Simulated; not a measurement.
`C=NBCCl` + `S[SiH2][SnH3]` → `S[SiH2]BCCl` + `C=[N][SnH3]`  (redistribution)

Computed with an electronic-structure code on PBE0-D4/def2-TZVP structures; ΔE is electronic, products minus reactants. CCSD(T)/CBS is the MP2 limit (def2-TZVPP, def2-QZVPP) plus CCSD(T) − MP2 in def2-TZVPP, frozen cores. Functionals use def2-TZVPP. B3LYP here is the variant with VWN-RPA as its local correlation; programs differ in this. def2 core potentials past Kr. For Sn outer-core shells are correlated without core-valence functions, which leaves a few kJ/mol of doubt a bond. One conformer a species, not always the lowest. Close contacts that the SMILES don't draw, and that count in the energies: Cl···B 2.14 Å in `S[SiH2]BCCl`.

```
             level  ΔE (kJ/mol)  difference from CCSD(T)/CBS
         r2SCAN-D4        164.2                         11.2
           PBE0-D4        164.5                         11.5
           ωB97X-V        155.2                          2.2
           ωB97M-V        158.2                          5.2
              PBE0        168.0                         15.0
             B3LYP        175.6                         22.6
     HF/def2-TZVPP        170.1                         17.1
    MP2/def2-TZVPP        147.5                         -5.5
SCS-MP2/def2-TZVPP        147.9                         -5.1
   CCSD/def2-TZVPP        154.9                          1.9
CCSD(T)/def2-TZVPP        149.4                         -3.6
     HF/def2-QZVPP        170.0                         17.0
    MP2/def2-QZVPP        149.6                         -3.4
SCS-MP2/def2-QZVPP        150.3                         -2.7
      HF/CBS(def2)        170.0                         17.0
     MP2/CBS(def2)        151.1                         -1.9
       CCSD(T)/CBS        153.0                            0
```

Largest T1 diagnostic among the species: 0.014.

The D4 term adds −7.0 kJ/mol with B3LYP and −3.5 kJ/mol with PBE0; it sums over pairs of atoms, weighted by their polarisabilities, and B3LYP, whose exchange is more repulsive, gets the larger term. In def2-TZVPP, CCSD(T) changes the Hartree–Fock value by −20.6 kJ/mol (the triples alone add −5.5 kJ/mol) and MP2 changes it by −22.5 kJ/mol.

CCSD(T)/CBS has its own doubt, a few kJ/mol and more with outer-core shells, so smaller differences from it don't rank the levels.

Wall times of runs on species here (8 to 11 atoms): PBE0-D4/def2-TZVPP single point (4 runs), 1.9 to 4.4 s each on 2 to 4 threads; wB97X-V/def2-TZVPP single point (4 runs), 4.1 to 13 s each on 2 to 4 threads; B97M-V/def2-TZVPP single point (2 runs), 11 to 15 s each on 2 threads; MP2/def2-QZVPP single point (4 runs), 15 to 30 s each on 2 to 4 threads; PBE0-D4/def2-TZVP relaxation (4 runs), 24 to 57 s each on 2 to 4 threads; PBE0-D4/def2-TZVP vibrational analysis (2 runs), 1.8 to 2.7 min each on 2 threads. They ran on Arm Neoverse V1 or Intel Xeon 6975P-C. The hosts were shared, so the times are rough. The program was a development build.
